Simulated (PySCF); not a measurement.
**How methods differ on the fine-structure interval of Sg⁹³⁺**

Sg⁹³⁺ [Ne] 3s2 3p1 [3p1/2^1, M_J = 1/2] → Sg⁹³⁺ [Ne] 3s2 3p1 [3p3/2^1, M_J = 3/2], as a difference of total energies. Computed with PySCF 2.14 in an even-tempered Gaussian basis (17 s from 44 bohr⁻², ratio 2.4; 15 p from 58 bohr⁻², ratio 2.4; 4 d from 190 bohr⁻², ratio 2.6; 4 f from 280 bohr⁻², ratio 2.6), with the two-component X2C-1e Hamiltonian. Correlated levels: 1s2 frozen; the 48 highest virtual spinors dropped. "Screened" scales the spin-orbit matrix elements by Boettger's factors to mimic the two-electron term; Breit and QED terms are absent.

| method | fine-structure interval (cm⁻¹) |
| --- | --- |
| GHF (screened spin-orbit) | 18042000 |
| GMP2 (screened spin-orbit) | 18030000 |
| GHF (bare spin-orbit) | 18503000 |
